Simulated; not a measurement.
Two structures of CH₆ClFSi, closed shell, reached by relaxing down either side of one saddle point (PBE0-D4/def2-TZVP). Energies are electronic, without zero-point energy. Basis: def2-TZVPP and def2-QZVPP; cores frozen in the correlated methods. Extrapolation: Hartree–Fock as exp(−7.88 √X), correlation as X^−2.97. First:

Si1  (-0.529, -0.351, -0.914)
Cl2  (0.963, 0.900, -1.672)
H3  (-0.639, -1.463, -1.887)
H4  (-1.774, 0.451, -0.912)
C5  (-0.040, -0.919, 0.779)
H6  (1.009, 2.098, 0.181)
F7  (0.848, 2.396, 1.048)
H8  (-0.817, -1.573, 1.185)
H9  (0.898, -1.476, 0.746)
H10  (0.082, -0.064, 1.447)
(Å)

Second:

Si1  (-1.114, 0.114, -0.351)
Cl2  (2.957, 1.358, -0.400)
H3  (-1.645, -0.622, -1.523)
H4  (-2.225, 0.732, 0.413)
C5  (-0.032, -0.944, 0.712)
H6  (1.723, 1.532, -0.719)
F7  (-0.230, 1.336, -0.940)
H8  (-0.612, -1.778, 1.117)
H9  (0.803, -1.354, 0.141)
H10  (0.375, -0.374, 1.551)
(Å)

Task: Which bonds change from the first to the second?

Result: CH₅ClSi ([CH3][SiH2][Cl]) + HF → CH₅FSi ([CH3][SiH2][F]) + HCl; bonds formed: Si1–F7, Cl2–H6; bonds broken: Si1–Cl2, H6–F7.

Task: Give the saddle point's structure and its height above each. (Judge from chemistry; the value comes from the calculation.)

Result: Computed: 1.383 eV above the first and 1.704 eV above the second (CCSD(T) at an estimated basis limit (MP2 extrapolated from triple and quadruple zeta, plus CCSD(T) − MP2 in triple zeta)).
```
10
angstrom
Si -0.5100 0.1132 -0.5294
Cl 1.7380 0.6775 -1.3017
H -0.6511 -0.5224 -1.8601
H -1.8787 0.6291 -0.2561
C 0.0322 -0.9887 0.8554
H 0.9080 1.7995 -0.3991
F -0.0265 1.9249 0.0534
H -0.8074 -1.6271 1.1458
H 0.8778 -1.6117 0.5657
H 0.3177 -0.3944 1.7261
```

The T1 diagnostic stays at or below 0.011.

Labels in which every atom is bracketed show which atoms are joined, not bond orders.

For scale, one of the runs: CCSD(T)/def2-TZVPP, 230 basis functions, launched by `dft run in.yaml --threads 4 --pin off --events-out ev --progress --plain --max-ram 9574MiB`. Hardware: 4 CPU threads of an AMD EPYC, shared host. Wall time 2.7 min; peak host memory 3.8 GiB.
